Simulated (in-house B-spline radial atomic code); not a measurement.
# Es3+: [Ne] 3s2 (3p1/2)2 (3p3/2)3 3d10 4s2 4p6 4d10 4f14 5s2 5p6 5d10 5f11 6s2 6p6 (with a hole in an inner shell)

All numbers are computed (Dirac-Hartree-Fock, average of the jj configuration; Fermi nucleus of rms radius 5.85048 fm) with a radial B-spline atomic code at the basis-set limit, not measured.

Z_r = [3n² - l(l+1)]/(2<r>); Z_e = n√(-2ε); the last column is Slater's effective charge. Values are occupation-weighted means over j. An effective charge above Z reflects the relativistic contraction of the inner shells.

```json
{"shell": "1s", "electrons": "2", "ε (eV)": "-139640", "<r> (bohr)": "0.0122", "Z_r": "122.95", "Z_e": "101.31", "Slater": "98.70"}
{"shell": "2s", "electrons": "2", "ε (eV)": "-27150", "<r> (bohr)": "0.05028", "Z_r": "119.34", "Z_e": "89.34", "Slater": "94.85"}
{"shell": "2p", "electrons": "6", "ε (eV)": "-22527", "<r> (bohr)": "0.04777", "Z_r": "104.67", "Z_e": "81.38", "Slater": "94.85"}
{"shell": "3s", "electrons": "2", "ε (eV)": "-7160", "<r> (bohr)": "0.1311", "Z_r": "102.98", "Z_e": "68.82", "Slater": "88.10"}
{"shell": "3p", "electrons": "5", "ε (eV)": "-5960.9", "<r> (bohr)": "0.1348", "Z_r": "92.71", "Z_e": "62.79", "Slater": "88.10"}
{"shell": "3d", "electrons": "10", "ε (eV)": "-4632.9", "<r> (bohr)": "0.1258", "Z_r": "83.45", "Z_e": "55.36", "Slater": "78.85"}
{"shell": "4s", "electrons": "2", "ε (eV)": "-1988.1", "<r> (bohr)": "0.2821", "Z_r": "85.07", "Z_e": "48.35", "Slater": "72.10"}
{"shell": "4p", "electrons": "6", "ε (eV)": "-1549.4", "<r> (bohr)": "0.3033", "Z_r": "75.82", "Z_e": "42.69", "Slater": "72.10"}
{"shell": "4d", "electrons": "10", "ε (eV)": "-1082.2", "<r> (bohr)": "0.3156", "Z_r": "66.53", "Z_e": "35.67", "Slater": "60.85"}
{"shell": "4f", "electrons": "14", "ε (eV)": "-641.83", "<r> (bohr)": "0.3047", "Z_r": "59.08", "Z_e": "27.47", "Slater": "49.45"}
{"shell": "5s", "electrons": "2", "ε (eV)": "-496.25", "<r> (bohr)": "0.577", "Z_r": "64.99", "Z_e": "30.20", "Slater": "42.35"}
{"shell": "5p", "electrons": "6", "ε (eV)": "-350.98", "<r> (bohr)": "0.6455", "Z_r": "56.55", "Z_e": "25.40", "Slater": "42.35"}
{"shell": "5d", "electrons": "10", "ε (eV)": "-187.39", "<r> (bohr)": "0.75", "Z_r": "46.00", "Z_e": "18.56", "Slater": "28.85"}
{"shell": "6s", "electrons": "2", "ε (eV)": "-99.1", "<r> (bohr)": "1.274", "Z_r": "42.38", "Z_e": "16.19", "Slater": "12.90"}
{"shell": "6p", "electrons": "6", "ε (eV)": "-60.623", "<r> (bohr)": "1.551", "Z_r": "34.17", "Z_e": "12.67", "Slater": "12.90"}
{"shell": "5f", "electrons": "11", "ε (eV)": "-43.591", "<r> (bohr)": "1.042", "Z_r": "30.22", "Z_e": "8.95", "Slater": "18.50"}
```

The least bound orbital is 5f7/2 at -42.61 eV, while the most diffuse is 6p3/2 (<r> = 1.63 bohr against 1.055 bohr): energy order and size order differ. The part-filled 3p shell lies below the filled 6p shell in orbital energy.

For the 1s electron the small component carries 15.1 % of the norm, the zero-frequency Breit interaction raises the level by 660.5 eV, self-energy by 475.5 eV, and vacuum polarisation lowers it by 132.9 eV.

The run behind this needed 2 s of wall time on one thread (processor not recorded).
